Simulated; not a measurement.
Ra+, configuration [Rn] 7s1. All-electron calculation, scalar-relativistic Kohn-Sham, OLYP, spin-polarised, spherical densities, point nucleus; open shells are filled with parallel spins first (spin-orbit coupling, left out, can overturn this in heavy ions). Program: a radial shooting solver on a logarithmic mesh with Libxc functionals.

Unscreened Slater integrals over Kohn-Sham orbitals (eV). They are taken over the spin-up orbitals.

F0(7s,7s): 5.6976
F0(7s,6p): 6.9432
G1(7s,6p): 0.72616
F0(7s,6s): 7.1173
G0(7s,6s): 0.30076
F0(7s,5d): 7.4011
G2(7s,5d): 0.26999
F0(6p,6p): 11.808
F2(6p,6p): 6.4448
F0(6p,6s): 12.949
G1(6p,6s): 8.0616
F0(6p,5d): 14.467
F2(6p,5d): 4.7303
G1(6p,5d): 1.4992
G3(6p,5d): 1.3875
F0(6s,6s): 14.664
F0(6s,5d): 17.297
G2(6s,5d): 3.1470
F0(5d,5d): 24.646
F2(5d,5d): 13.055
F4(5d,5d): 8.8495

Time and hardware: the calculation behind this took 0.41 s on one thread (processor not recorded).
